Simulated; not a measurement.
The numbers below are computed, except where a source is named.
Polarisability of the radium ion Ra8+, [Hg], at imaginary frequency. Level of theory: scalar-relativistic Kohn-Sham, LDA (Slater exchange, VWN5 correlation), spin-unpolarised, spherical densities, finite nucleus; Fermi nuclear charge, rms radius 5.7211 fm (a radial shooting solver on a logarithmic mesh with Libxc functionals). Response by self-consistent Sternheimer equations with the Hartree and adiabatic LDA kernel, the relativistic mass of each level held fixed and spin-orbit coupling left out.

| w (hartree) | alpha1(iw) (bohr^3) | alpha2(iw) (bohr^5) |
|---|---|---|
| 0.00266 | 3.126 | 4.141 |
| 0.0143 | 3.125 | 4.140 |
| 0.0360 | 3.123 | 4.139 |
| 0.0697 | 3.116 | 4.136 |
| 0.118 | 3.097 | 4.128 |
| 0.186 | 3.055 | 4.109 |
| 0.280 | 2.972 | 4.069 |
| 0.413 | 2.819 | 3.988 |
| 0.605 | 2.561 | 3.830 |
| 0.892 | 2.184 | 3.530 |
| 1.35 | 1.722 | 3.006 |
| 2.12 | 1.236 | 2.232 |
| 3.59 | 0.7537 | 1.351 |
| 6.94 | 0.3309 | 0.5923 |
| 17.5 | 0.08604 | 0.1337 |

Static values: alpha1 = 3.126 bohr^3 (0.4632 angstrom^3; uncoupled 5.505), alpha2 = 4.141 bohr^5, alpha3 = 14.06 bohr^7. C6 = 12.23, C8 = 96.57, triple-dipole C9 = 25.53 atomic units. One-pole (London) frequency 4 C6 / (3 alpha1^2) = 1.670 hartree, against 4.470 for minus the highest occupied eigenvalue.

Run time: the run behind this took 1.8 s (wall time) on one thread (processor not recorded).
